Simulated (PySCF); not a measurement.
Geometries of 2 isomers of C5H7FNP, from PBE0-D3(BJ)/def2-SVP geometry optimisation, gas phase (PySCF 2.14.0). One conformer each, no zero-point energy, no frequencies.

Question: Which is lower in electronic energy at this level?
A.
```xyz
15
angstrom
C     -1.961   -0.257    0.427
C     -0.973   -0.333   -0.724
N      0.358    0.122   -0.358
C      0.785    1.398   -0.518
P      2.367    1.717    0.104
C      2.401    0.011    0.605
F      3.430   -0.568    1.218
C      1.262   -0.681    0.284
H     -2.953   -0.608    0.103
H     -1.635   -0.884    1.270
H     -2.061    0.776    0.790
H     -1.309    0.286   -1.569
H     -0.887   -1.363   -1.100
H      0.119    2.105   -1.014
H      1.041   -1.731    0.472
```
B.
```xyz
15
angstrom
C      4.035    0.044    0.961
C      2.831   -0.054    1.122
P      1.140   -0.193    1.585
C      0.453   -0.221   -0.012
F      1.176   -0.047   -1.104
N     -0.855   -0.410   -0.276
C     -1.753   -0.593    0.836
C     -1.427   -0.113   -1.571
H      5.094    0.127    0.804
H     -2.706   -0.994    0.469
H     -1.315   -1.306    1.553
H     -1.942    0.354    1.374
H     -1.896    0.887   -1.587
H     -2.196   -0.862   -1.812
H     -0.652   -0.148   -2.343
```

Answer: A. That is `CCn1cc(F)pc1`, 57.7 kcal/mol below the other.

```json
{"SMILES": "CCn1cpc(F)c1", "atoms numbered as above": "[CH3:1][CH2:2][n:3]1[cH:4][p:5][c:6]([F:7])[cH:8]1", "E (Eh)": "-689.80706", "relative (kcal/mol)": "0.0", "relative (kJ/mol)": "0.0", "dipole (D)": "4.81"}
{"SMILES": "C#C/P=C(\\F)N(C)C", "atoms numbered as above": "[CH:1]#[C:2]/[P:3]=[C:4](\\[F:5])[N:6]([CH3:7])[CH3:8]", "E (Eh)": "-689.71510", "relative (kcal/mol)": "57.7", "relative (kJ/mol)": "241.4", "dipole (D)": "4.44"}
```

As drawn, the lower has an aromatic ring, which the higher lacks; the higher has a C≡C bond, which the lower lacks.

Of two timed runs behind this (PBE0-D3(BJ)/def2-SVP geometry optimisation; inputs of 15 atoms), the shorter needed 94 s of wall time and the longer 2.4 min, on one thread of Arm Neoverse N1 or Arm Neoverse V1. The hosts were shared, so the times are rough.
